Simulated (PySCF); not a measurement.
Intended: H₂O₂Zn, charge +1, doublet, geometry from GFN2-xTB (such geometries of metal compounds can be far from the true shape) (a state made from the parent by changing its charge; the spin is typed, not shown lowest), B3LYP/def2-SVP in PySCF.

Here is a job for PySCF.
```python
from pyscf import gto, scf, dft

mol = gto.M(
    atom='''
Zn   -0.000028    0.184102    0.034168
O     1.253567   -0.164068   -1.100299
H     1.916814    0.381806   -1.565116
O    -1.253460   -0.548318    0.968087
H    -1.916841   -0.205776    1.597785
''',
    basis='def2-svp',
    charge=1,
    spin=1,
    verbose=4,
    unit='Bohr',
)

mf = dft.UKS(mol)
mf.xc = 'b3lyp'
mf.kernel()
mf.analyze()
```

It wrote (shortened):

```
PySCF version 2.14.0

[INPUT] verbose = 4
[INPUT] num. atoms = 5
[INPUT] num. electrons = 47
[INPUT] charge = 1
[INPUT] spin (= nelec alpha-beta = 2S) = 1
[INPUT] symmetry False subgroup None
[INPUT] Mole.unit = Bohr
[INPUT] Symbol           X                Y                Z      unit          X                Y                Z       unit  Magmom
[...]
nuclear repulsion = 342.008470025541
number of shells = 29
number of NR pGTOs = 135
number of NR cGTOs = 69
basis = def2-svp
ecp = {}

******** <class 'pyscf.dft.uks.UKS'> ********
method = UKS
initial guess = minao
damping factor = 0
level_shift factor = 0
DIIS = <class 'pyscf.scf.diis.CDIIS'>
diis_start_cycle = 1
diis_space = 8
diis_damp = 0
SCF conv_tol = 1e-09
SCF conv_tol_grad = None
SCF max_cycles = 50
direct_scf = True
direct_scf_tol = 1e-13
number electrons alpha = 24  beta = 23
XC library pyscf.dft.libxc version 7.1.2
    S. Lehtola, C. Steigemann, M. J. T. Oliveira, and M. A. L. Marques,  SoftwareX 7, 1–5 (2018)
XC functionals = b3lyp
    P. J. Stephens, F. J. Devlin, C. F. Chabalowski, and M. J. Frisch,  J. Phys. Chem. 98, 11623 (1994)
radial grids:
    Treutler-Ahlrichs [JCP 102, 346 (1995); DOI:10.1063/1.469408] (M4) radial grids

becke partition: Becke, JCP 88, 2547 (1988); DOI:10.1063/1.454033
pruning grids: <function nwchem_prune>
grids dens level: 3
symmetrized grids: False
atomic radii adjust function: <function treutler_atomic_radii_adjust>
small_rho_cutoff = 0
Set gradient conv threshold to 3.16228e-05
tot grids = 68424
init E= -1935.47111493301

cycle= 1 E= -1923.98786842436  delta_E= 11.5  |g|= 1.36  |ddm|= 3.44
cycle= 2 E= -1923.95947657264  delta_E= 0.0284  |g|= 1.42  |ddm|= 2.06
cycle= 3 E= -1924.39796934355  delta_E= -0.438  |g|= 0.0757  |ddm|= 0.965
cycle= 4 E= -1924.39848575108  delta_E= -0.000516  |g|= 0.0505  |ddm|= 0.13
cycle= 5 E= -1924.39915708164  delta_E= -0.000671  |g|= 0.00875  |ddm|= 0.0757
cycle= 6 E= -1924.39917525663  delta_E= -1.82e-05  |g|= 0.00112  |ddm|= 0.0101
cycle= 7 E= -1924.39917591926  delta_E= -6.63e-07  |g|= 0.00028  |ddm|= 0.0025
cycle= 8 E= -1924.39917599132  delta_E= -7.21e-08  |g|= 8.45e-05  |ddm|= 0.000954
cycle= 9 E= -1924.39917599459  delta_E= -3.27e-09  |g|= 5.92e-06  |ddm|= 0.000191
cycle= 10 E= -1924.39917599462  delta_E= -2.73e-11  |g|= 2.38e-06  |ddm|= 1.74e-05
Extra cycle  E= -1924.39917599463  delta_E= -1e-11  |g|= 3.72e-06  |ddm|= 6.17e-06
converged SCF energy = -1924.39917599463  <S^2> = 0.75168174  2S+1 = 2.001681
[...]
Total Energy =                       -1924.399175994629786
[...]
spin_pop of  0 Zn 4f-3      0.00004
spin_pop of  0 Zn 4f-2      0.00007
spin_pop of  0 Zn 4f-1      0.00002
spin_pop of  0 Zn 4f+0      0.00013
spin_pop of  0 Zn 4f+1      0.00011
spin_pop of  0 Zn 4f+2      0.00010
spin_pop of  0 Zn 4f+3      0.00002
spin_pop of  1 O 1s       -0.00000
spin_pop of  1 O 2s        0.11336
spin_pop of  1 O 3s        0.01521
spin_pop of  1 O 2px       0.16940
spin_pop of  1 O 2py       0.00086
spin_pop of  1 O 2pz       0.12323
spin_pop of  1 O 3px       0.00130
spin_pop of  1 O 3py       0.00112
spin_pop of  1 O 3pz       0.00116
spin_pop of  1 O 3dxy      0.00097
spin_pop of  1 O 3dyz      0.00059
spin_pop of  1 O 3dz^2     0.00018
spin_pop of  1 O 3dxz      0.00343
spin_pop of  1 O 3dx2-y2    0.00078
spin_pop of  2 H 1s       -0.00018
spin_pop of  2 H 2s        0.00769
spin_pop of  2 H 2px       0.00042
spin_pop of  2 H 2py       0.00053
spin_pop of  2 H 2pz       0.00046
spin_pop of  3 O 1s       -0.00000
spin_pop of  3 O 2s        0.11336
spin_pop of  3 O 3s        0.01521
spin_pop of  3 O 2px       0.16938
spin_pop of  3 O 2py       0.01672
spin_pop of  3 O 2pz       0.10738
spin_pop of  3 O 3px       0.00130
spin_pop of  3 O 3py       0.00150
spin_pop of  3 O 3pz       0.00078
spin_pop of  3 O 3dxy      0.00003
spin_pop of  3 O 3dyz      0.00005
spin_pop of  3 O 3dz^2     0.00021
spin_pop of  3 O 3dxz      0.00437
spin_pop of  3 O 3dx2-y2    0.00129
spin_pop of  4 H 1s       -0.00018
spin_pop of  4 H 2s        0.00769
spin_pop of  4 H 2px       0.00042
spin_pop of  4 H 2py       0.00086
spin_pop of  4 H 2pz       0.00013
 ** Mulliken Spin Density (per atom)  **
spin density of  0 Zn =      0.11901
spin density of  1 O =      0.43158
spin density of  2 H =      0.00891
spin density of  3 O =      0.43158
spin density of  4 H =      0.00892
 ** Mulliken pop alpha/beta on meta-lowdin orthogonal AOs **
 ** Mulliken pop       alpha | beta **
In total            24.00000 | 23.00000
 ** Mulliken atomic charges   ( Nelec_alpha | Nelec_beta ) **
charge of  0Zn =      1.56612  (    14.27645     14.15743 )
charge of  1O =     -0.77549  (     4.60354      4.17196 )
charge of  2H =      0.49243  (     0.25824      0.24933 )
charge of  3O =     -0.77549  (     4.60353      4.17196 )
charge of  4H =      0.49243  (     0.25824      0.24933 )

WARN: System has nonzero charge 1; the dipole moment is origin-dependent.
Location of origin: [0. 0. 0.]

Dipole moment(X, Y, Z, Debye): -0.00006,  0.44062,  0.08176
```

Why isn't this the intended calculation, and what should change?

unit='Bohr' was typed over coordinates in ångström. The run ends without an error, but with the wrong result: -1924.39918 Eh against -1930.36129 Eh for the correct input (5.96 Eh). Signs: nuclear repulsion 342.01 Eh in place of 180.98 Eh; the log line Mole.unit = Bohr. Mend: drop the unit.
```diff
     spin=1,
-    unit='Bohr',
 )
```
